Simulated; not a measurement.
BFH4O (SMILES BF.O) moved off its minimum; all values from the program, cores frozen in correlated methods.
(charge 0, multiplicity 1)
```xyz
7

B     -0.7046     0.2412     0.2017
H     -0.9060     0.4353     1.2859
H     -1.5536    -0.1638    -0.5729
F      0.1397     1.1746    -0.3893
O      0.2866    -1.1805     0.1614
H      1.1030    -0.8994     0.8065
H      0.6739    -1.4105    -0.7070
```

```
level               largest force (eV/Å)  on atom  rms difference from CCSD(T)/cc-pVTZ (eV/Å)  dipole (D)
------------------  --------------------  -------  ------------------------------------------  ----------
HF/def2-TZVPP                       5.32       O5                                       0.529        4.26
PBE/def2-TZVPP                      3.85       O5                                       0.233        4.15
r2SCAN/def2-TZVPP                   4.09       O5                                       0.051        4.21
B3LYP/def2-TZVPP                    4.16       O5                                       0.089        4.18
wB97M-V/def2-TZVPP                  4.23       O5                                       0.095        4.21
MP2/cc-pVTZ                         4.15       O5                                       0.039        4.22
CCSD(T)/cc-pVTZ                     4.13       O5                                       0.000        4.20
```

The differences count from one level among others, with limits of its own. Forces at CCSD(T)/cc-pVTZ (eV/Å):

```json
[
 {"atom": "B1", "Fx": "0.369", "Fy": "-0.169", "Fz": "-3.531"},
 {"atom": "H2", "Fx": "-0.358", "Fy": "-0.004", "Fz": "2.228"},
 {"atom": "H3", "Fx": "-0.064", "Fy": "0.196", "Fz": "0.431"},
 {"atom": "F4", "Fx": "-0.064", "Fy": "-0.064", "Fz": "0.217"},
 {"atom": "O5", "Fx": "3.040", "Fy": "0.775", "Fz": "2.682"},
 {"atom": "H6", "Fx": "-2.714", "Fy": "-1.214", "Fz": "-2.578"},
 {"atom": "H7", "Fx": "-0.209", "Fy": "0.480", "Fz": "0.549"}
]
```
